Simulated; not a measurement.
The numbers below are computed, except where a source is named.
Polarisability of the rhodium ion Rh2+, [Kr] 4d7, at imaginary frequency. Code: a radial shooting solver on a logarithmic mesh with Libxc functionals. Model: non-relativistic Kohn-Sham, LB94 model potential, spin-polarised, spherical densities, point nucleus; open shells are filled with parallel spins first (spin-orbit coupling, left out, can overturn this in heavy ions); relativity is left out, which matters for an element this heavy. Response by self-consistent Sternheimer equations with the Hartree and adiabatic LDA kernel.

w (hartree),alpha1(iw) (bohr^3)
0.00266,6.865
0.0143,6.862
0.0360,6.850
0.0697,6.810
0.118,6.713
0.186,6.508
0.280,6.136
0.413,5.546
0.605,4.736
0.892,3.754
1.35,2.680
2.12,1.637
3.59,0.7941
6.94,0.2827
17.5,0.06570

Static values: alpha1 = 6.865 bohr^3 (1.017 angstrom^3; uncoupled 10.24). C6 = 36.41, triple-dipole C9 = 172.8 atomic units. One-pole (London) frequency 4 C6 / (3 alpha1^2) = 1.030 hartree, against 1.216 for minus the highest occupied eigenvalue.

Time and hardware: the calculation behind this took 0.91 s of wall time on one thread (processor not recorded).
